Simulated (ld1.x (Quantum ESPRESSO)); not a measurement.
Pseudopotential generation for Sc: TM semilocal, PBEsol, scalar-relativistic.

```json
{
  "Element": "scandium",
  "Generator": "ld1.x (Quantum ESPRESSO) 7.5",
  "Type": "norm-conserving Troullier–Martins (semilocal form)",
  "Functional": "PBEsol",
  "Relativity": "scalar-relativistic",
  "Frozen core": "[Ne]",
  "Valence charge": "11",
  "Reference configuration": "3s2 3p6 3d1 4s1.75 4p0 (charge +0.25)",
  "Partial waves": "3s (bound): rc 1.20 bohr; 3d (bound): rc 2.40 bohr; 3p (bound): rc 1.75 bohr",
  "Local potential": "the p channel",
  "Core correction": "a·sin(br)/r model core inside 0.85 bohr"
}
```

Occupied shells without a wave of their own: 4s. They enter only through the test configuration that unscreens the potential, and ld1.x also counts them in the model core charge.

Does the generator finish with these settings?

Yes, a potential is produced.

Estimate the cutoffs (Ry, on a coarse ladder) from which the occupation-weighted sum of valence levels, in a spherical-Bessel basis at the reference potential, stays within 10 and 1 mRy of its value at 400 Ry.

90 Ry and 140 Ry.

Which valence shell sets the plane-wave cutoff?

3s: its level needs 110 Ry to come within 1 mRy, against 50 Ry for 4s.

Tests: 3s2 3p6 3d1 4s2 4p0; 3s2 3p6 3d1 4s1 4p0; 3s2 3p6 3d1 4s0 4p0; 3s1 3p6 3d1 4s2 4p0; 3s2 3p6 3d1 4s1.5 4p0; 3s2 3p6 3d2 4s0 4p0; 3s2 3p6 3d1.5 4s1.5 4p0. Which has the largest error in its energy relative to the reference configuration, and how large is it?

3s2 3p6 3d1 4s0 4p0, with -892 meV (all-electron minus pseudo) on +18.34 eV.

ld1.x takes every shell without a wave as core, so the model core holds the 4s electrons as well and exchange and correlation see them twice. This cancels in the reference configuration, but the file is broken for other ones, and its errors say nothing about a proper core correction.

The run behind this needed 2.9 s (wall time) on one thread (processor not recorded).
